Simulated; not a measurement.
Gas-phase electronic energies from the program, PBE0-D4/def2-TZVP geometries. CBS: MP2 limit from def2 TZ/QZ plus the TZ coupled-cluster correction, frozen cores. Functionals use def2-TZVPP. For Br outer-core shells are correlated without core-valence functions, which leaves a few kJ/mol of doubt a bond. Scalar relativity is left out up to krypton. One conformer a species, not always the lowest.

Reaction (formal exchange of groups at the Si–Br bond): `O[Si](Cl)(Br)Br` + `C=C([SiH3])OC` → `O[Si]([SiH3])(Cl)Br` + `C=C(Br)OC`

CCSD(T)/CBS gives +1.45 eV.

Task: Another level gave +1.40 eV. Which?
A. B2PLYP/def2-TZVPP
B. MP2/def2-TZVPP
C. PBE0-D4/def2-TZVPP
D. PBE-D4/def2-TZVPP

Result: A. B2PLYP 1.40, MP2/def2-TZVPP 1.48, PBE-D4 1.21, PBE0-D4 1.32 eV.

Largest T1 diagnostic among the species: 0.013.

From PBE to PBE0 (25 % exact exchange), in def2-TZVPP and without D4, ΔE moves by +0.11 eV. In def2-TZVPP, CCSD(T) changes the Hartree–Fock value by −0.15 eV (the triples alone add −0.03 eV) and MP2 changes it by −0.06 eV.

CCSD(T)/CBS has its own doubt, a few kJ/mol and more with outer-core shells, so smaller differences from it don't rank the levels.

Wall-clock times of runs on species here (6 to 13 atoms): PBE-D4/def2-TZVPP single point (4 runs), 1.6 to 11 s each; PBE0-D4/def2-TZVP vibrational analysis (2 runs), 1.7 to 4.7 min each. They ran on 4 threads of Arm Neoverse V2 (where recorded). Some hosts were shared with other jobs. The program was a development build.
